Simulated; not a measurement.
Two isomers of CH4BNO: A = `BC(N)=O`, B = `BN=CO`.

Computed with an electronic-structure code on PBE0-D4/def2-TZVP structures; ΔE is electronic, products minus reactants. CBS: MP2 limit from def2 TZ/QZ plus the TZ coupled-cluster correction, frozen cores. DFT in def2-TZVPP. B3LYP here is the variant with VWN-RPA as its local correlation; programs differ in this. Each species was taken in one conformer, which may not be the lowest. Close contacts that the SMILES don't draw, and that count in the energies: O···B 1.68 Å in `BC(N)=O`.

A:

```xyz
8

B    -0.4455    0.9659    0.8313
C     0.1409   -0.0809   -0.1052
N     0.2241   -1.1388   -0.8767
O     1.0709    0.7305    0.1460
H    -1.0356    1.8896    0.3542
H    -0.4700    0.7316    2.0032
H    -0.5768   -1.7274   -1.0156
H     1.0921   -1.3706   -1.3372
```

B:

```xyz
8

B    -0.0552    0.1321    1.5410
N     0.1026   -0.1544    0.2194
C     0.2675   -0.4473   -0.9717
O    -0.2009    0.2544   -2.0179
H     0.7554    0.8233    2.0908
H    -1.0074   -0.3036    2.1245
H     0.8208   -1.3228   -1.3112
H    -0.6829    1.0184   -1.6749
```

(1) Which is lower in electronic energy at CCSD(T)/CBS, and by how much? (An estimate is asked.)

(2) Give E(B) − E(A) in kcal/mol with PBE0-D4, LDA (SPW92), CCSD/def2-TZVPP, PBE-D4, CCSD(T)/def2-SVP, B2PLYP, B3LYP-D4. (An estimate is asked.)

(3) Does the order hold for the free energy at 298.15 K (harmonic terms from PBE0-D4)? (Best estimate.)

Largest T1 diagnostic: 0.016.

Answers

(1) Computed: B, by 11.3 kcal/mol.

(2) The program gave: PBE0-D4 -9.6, LDA (SPW92) -9.1, CCSD/def2-TZVPP -11.5, PBE-D4 -9.9, CCSD(T)/def2-SVP -12.1, B2PLYP -11.9, B3LYP-D4 -12.9. None reverses the order clearly.

(3) The calculation gave: Yes: G(B) − G(A) = -12.1 kcal/mol, for one conformer each.

Leaving LDA and LC-ωPBE aside and taking each functional with its dispersion term where it has one, the values, not all of them listed here, spread over 4.4 kcal/mol, from BLYP-D4 to ωB97X-V. LDA lies +0.9 kcal/mol from PBE without D4. From BLYP to BHLYP (50 % exact exchange), in def2-TZVPP and without D4, E(B) − E(A) moves by +0.7 kcal/mol.

Wall-clock times of runs on species here (8 atoms): BLYP-D4/def2-TZVPP single point (2 runs), 0.65 to 3 s each; LC-wPBE/def2-TZVPP single point (2 runs), 0.85 to 3.3 s each; CCSD(T)/def2-SVP single point (2 runs), 1 to 3.4 s each; B3LYP-D4/def2-TZVPP single point (2 runs), 1.1 to 4.3 s each; PBE0-D4/def2-TZVP relaxation (2 runs), 8 to 36 s each; PBE0-D4/def2-TZVP vibrational analysis (2 runs), 34 s to 2 min each. They ran on 2 threads of AMD EPYC 9R45 or Arm Neoverse N1. The hosts were shared with other jobs. The program was a development build.
